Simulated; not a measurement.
The same path of C3H7BFN (13 atoms, charge 0, multiplicity 1) was run twice with different band settings. The coordinate that changes most is the dihedral F4–C2–C3–H10.

The calculation used RKS B3LYP-D4/STO-3G.

Relaxed end points:

```xyz
13
Properties=species:S:1:pos:R:3
B -1.250 -0.839 -0.074
C 0.111 -0.198 -0.558
C 1.453 -0.851 -0.065
F 0.205 0.150 -1.922
C -0.223 1.079 0.334
N -1.185 1.892 -0.065
H -2.206 -0.758 -0.746
H -1.310 -1.314 0.997
H 1.396 -1.075 1.010
H 2.303 -0.174 -0.247
H 1.632 -1.790 -0.611
H 0.351 1.174 1.281
H -1.256 2.669 0.682
```

```xyz
13
Properties=species:S:1:pos:R:3
B -1.331 -0.603 0.349
C -0.008 -0.366 -0.481
C 1.313 -1.061 0.011
F -0.110 -0.444 -1.886
C -0.034 1.148 0.011
N -0.958 1.954 -0.485
H -2.371 -0.562 -0.189
H -1.263 -0.732 1.512
H 1.281 -2.134 -0.232
H 1.419 -0.951 1.100
H 2.192 -0.617 -0.484
H 0.703 1.420 0.798
H -0.814 2.913 -0.008
```

Common settings: movable images 9; climbing image yes; optimiser quadratic models (default); start path IDPP; force threshold 0.05 eV/Å; end points relaxed.

| run | spring | iteration limit |
| --- | --- | --- |
| 1 | 5.0 eV/Å² | 39 |
| 2 | 0.1 eV/Å² | 50 |

(1) What does each run give, and how far can it be trusted?

Answers

(1) Run 1: converged after 6 iterations, highest image 0.090 eV above the first end. A vibrational analysis at the climbing image gives one clearly imaginary mode, 183i cm⁻¹: a first-order saddle point.
Run 2: converged after 6 iterations, highest image 0.090 eV above the first end. Another band between the same ends (9 images) ends at a top of the same energy, where a vibrational analysis finds 1 clearly imaginary mode.
Limits of this set-up: minimal basis.

Wall times: B3LYP-D4/STO-3G relaxation (2 runs, 13 atoms), 1.7 to 1.9 min each; B3LYP-D4/STO-3G vibrational analysis, 2.4 min; B3LYP-D4/STO-3G path search (2 runs, 13 atoms), 2.7 to 2.8 min each. They ran on one thread of Arm Neoverse V2. Launch command: `dft run input.yaml --threads 1 --pin off --max-ram 2048MiB --backend cpu --events-out ev --progress --plain --runs-dir out`. The times give a sense of scale, and aren't a controlled comparison. The hosts were shared, so the times are rough. The program was a development build.
